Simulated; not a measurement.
Species: At73+. Configuration: [Ne] 3s2. Calculated with a radial shooting solver on a logarithmic mesh with Libxc functionals: scalar-relativistic Kohn-Sham, exchange-only LDA, spin-polarised, spherical densities, point nucleus.

Unscreened Slater integrals over Kohn-Sham orbitals (hartree). They are taken over the spin-up orbitals.

\begin{tabular}{lr}
integral & value \\ \hline
F0(3s,3s) & 5.8665 \\
F0(3s,2p) & 7.6522 \\
G1(3s,2p) & 0.82350 \\
F0(3s,2s) & 7.5389 \\
G0(3s,2s) & 0.66915 \\
F0(3s,1s) & 8.9570 \\
G0(3s,1s) & 0.50691 \\
F0(2p,2p) & 15.743 \\
F2(2p,2p) & 7.4250 \\
F0(2p,2s) & 14.825 \\
G1(2p,2s) & 8.5652 \\
F0(2p,1s) & 21.519 \\
G1(2p,1s) & 4.1015 \\
F0(2s,2s) & 14.263 \\
F0(2s,1s) & 20.341 \\
G0(2s,1s) & 2.1608 \\
F0(1s,1s) & 62.599 \\
\end{tabular}

The calculation behind this needed 0.1 s of wall time on one thread (processor not recorded).
